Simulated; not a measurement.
Reactions of CH₇FSSi₂ (`FC[SiH]([SiH3])S`).

Gas-phase electronic energies from the program, PBE0-D4/def2-TZVP geometries. CBS: MP2 limit from def2 TZ/QZ plus the TZ coupled-cluster correction, frozen cores. This one scheme is used for every species. Functionals use def2-TZVPP. Elements past krypton have def2 core potentials. For Br, Ga, Ge, Se, Sn outer-core shells are correlated without core-valence functions, which leaves a few kJ/mol of doubt a bond. Scalar relativity is left out up to krypton. Each species was taken in one conformer, which may not be the lowest.

```csv
reaction,r2SCAN-D4 (kJ/mol),CCSD/CBS(def2) (kJ/mol),PBE0-D4 (kJ/mol)
`FC[SiH]([SiH3])S` + `N[CH2][Zn][F]` → `FC[SiH](F)S` + `N[CH2][Zn][SiH3]`,-71,-66,-67
`FC[SiH]([SiH3])S` + `NB[SeH]` → `NB[Se][SiH3]` + `FC[SiH2]S`,-56,-61,-52
`FC[SiH]([SiH3])S` + `[CH3][AlH][SiH3]` → `FC[SiH2]S` + `[CH3][Al]([SiH3])[SiH3]`,-11,-11,-11
`FC[SiH]([SiH3])S` + `NC[Se][SiH3]` → `NC[SiH]([SiH3])S` + `FC[Se][SiH3]`,-8,-6,-7
`FC[SiH]([SiH3])S` + `N=C=CN` → `N[SiH]([SiH3])S` + `N=C=CCF`,-121,-125,-116
`FC[SiH]([SiH3])S` + `BN[SiH2]C` → `BN[SiH]([SiH3])S` + `C[SiH2]CF`,-7,-6,-8
`FC[SiH]([SiH3])S` + `[CH3][Sn][Cl]` → `FC[SiH]([SiH3])Cl` + `[CH3][Sn][SH]`,-9,-7,-7
`FC[SiH]([SiH3])S` + `C[O][Ga]([OH])[Br]` → `C[O][Ga]([Br])[O][SiH3]` + `FC[SiH2]S`,-92,-103,-81
`FC[SiH]([SiH3])S` + `O[Si]F` → `F[Si]O[SiH3]` + `FC[SiH2]S`,-91,-102,-80
`FC[SiH]([SiH3])S` + `[SiH3][GeH3]` → `FC[SiH]([SiH3])[SiH3]` + `[SH][GeH3]`,25,27,23
```

**Question.** Give the CCSD(T)/CBS values in the same order. (Best estimate.)

**Answer.** Computed: -65, -61, -10, -6, -123, -7, -9, -99, -98, 27 kJ/mol.

Largest T1 diagnostic: 0.015, for `N[CH2][Zn][F]`.

Wall times of runs on species here (4 to 14 atoms): PBE0-D4/def2-TZVPP single point (28 runs), 0.8 to 11 s each on 2 to 4 threads, plus one NVIDIA H100 GPU for 4 of the runs; PBE0-D4/def2-TZVP vibrational analysis (20 runs), 25 s to 9.2 min each on 2 to 4 threads, plus one NVIDIA H100 GPU for 2 of the runs. They ran on various AMD EPYC, Arm Neoverse and Intel Xeon processors (where recorded). Some hosts and some GPUs were shared, and the program was a development build.
